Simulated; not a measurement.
Isolated molecules relaxed with PBE0-D4/def2-TZVP; ΔE leaves out vibrations. CBS: MP2 limit from def2 TZ/QZ plus the TZ coupled-cluster correction, frozen cores. This one scheme is used for every species. DFT in def2-TZVPP. def2 core potentials past Kr. For In outer-core shells are correlated without core-valence functions, which leaves a few kJ/mol of doubt a bond. Each species was taken in one conformer, which may not be the lowest.

Reaction (formal loss of a carbene): `C[O][InH][CH2]F` → `[CH]F` + `C[O][InH2]`

| species | PBE0 energy (Eh) |
| --- | --- |
| `C[O][InH][CH2]F` | -444.82071 |
| `[CH]F` | -138.31822 |
| `C[O][InH2]` | -306.35978 |

**Question.** Work out ΔE.

**Answer.** ΔE = (-138.31822) + (-306.35978) − (-444.82071) = 0.14271 Eh = +374.7 kJ/mol. CCSD(T)/CBS gives +360.2 kJ/mol.

**Question.** What do rigid-rotor, harmonic-oscillator terms from PBE0-D4/def2-TZVP frequencies (298.15 K, 1 bar) make of the CCSD(T)/CBS value? (An estimate is asked.)

**Answer.** The program gave: ΔZPE = -27.8 kJ/mol, ΔH = +335.3 kJ/mol, ΔS = 142 J/(mol·K), ΔG = +293.0 kJ/mol. Modes under 50 cm⁻¹ make the entropy rough.

Largest T1 diagnostic among the species: 0.018.

From BLYP to BHLYP (50 % exact exchange), in def2-TZVPP and without D4, ΔE moves by +12.3 kJ/mol. At CCSD(T), def2-SVP lies −14.2 kJ/mol from the extrapolated value and def2-TZVPP −7.9 kJ/mol.

Wall times of runs on species here (3 to 11 atoms): PBE0-D4/def2-TZVPP single point (3 runs), 0.71 to 2.3 s each; PBE0-D4/def2-TZVP vibrational analysis (3 runs), 5.5 s to 2.3 min each. They ran on 2 to 4 threads of Arm Neoverse V2 or Intel Xeon Platinum 8581C (where recorded). Some hosts were shared, and the program was a development build.
